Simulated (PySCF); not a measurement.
## Input and output

LuCl3(H2O) (singlet in the valence; each metal's 4f electrons, 14 of them, lie in its core potential, out of spins and levels). PySCF 2.14.0, RKS PBE0, Lu lcecp-1-SVP with ECP60, Cl def2-SVP, O def2-SVP, H def2-SVP; non-relativistic Hamiltonian with scalar-relativistic core potentials where named; density fitting; no spin-orbit coupling. The geometry is an unrelaxed template.

```python
mol = gto.M(atom='''
Lu     0.00000     0.00000     0.00000
Cl     1.47390     1.47390     1.47390
Cl    -1.47390    -1.47390     1.47390
Cl     1.47390    -1.47390    -1.47390
O     -1.37700     1.37700    -1.37700
H     -1.71760     2.26210    -1.17310
H     -1.71760     1.17310    -2.26210''',
    basis={'Lu': 'lcecp-1-SVP', 'Cl': 'def2-SVP', 'O': 'def2-SVP', 'H': 'def2-SVP'},
    ecp={'Lu': 'lcecp-1-SVP'},
    charge=0, spin=0)
mf = dft.RKS(mol, xc='PBE0')
mf.grids.atom_grid = (50, 194)  # f atoms: unpruned, at least (60, 302)
mf = mf.density_fit()  # fitting sets: Lu AutoAux, Cl def2-universal-JKFIT, O def2-universal-JKFIT, H def2-universal-JKFIT
mf.conv_tol = 1e-08; mf.max_cycle = 55
mf.kernel(dm0)  # dm0: free metal ions and neutral atoms
```

Run from Python with OMP_NUM_THREADS=2; the lines above give its settings. Where DIIS fails, smearing, a level shift and second-order steps follow.
It took 3.9 s on 2 threads of Arm Neoverse V1, on a shared host, peak memory 0.58 GiB.

Task: Where do the frontier levels lie, over both spins?

Result: HOMO -8.12 eV, LUMO -1.80 eV. The 4f levels lie in the core potential and are missing.

Task: What are the Mulliken charges and spins?

Result: 
| atom | charge (e) | spin (e) |
| --- | --- | --- |
| Lu1 | 0.878 | 0.000 |
| Cl2 | -0.358 | 0.000 |
| Cl3 | -0.362 | 0.000 |
| Cl4 | -0.358 | 0.000 |
| O5 | -0.297 | 0.000 |
| H6 | 0.248 | 0.000 |
| H7 | 0.248 | 0.000 |

An lcecp potential fixes the number of 4f electrons, so in runs with it no electron can move into or out of that shell.
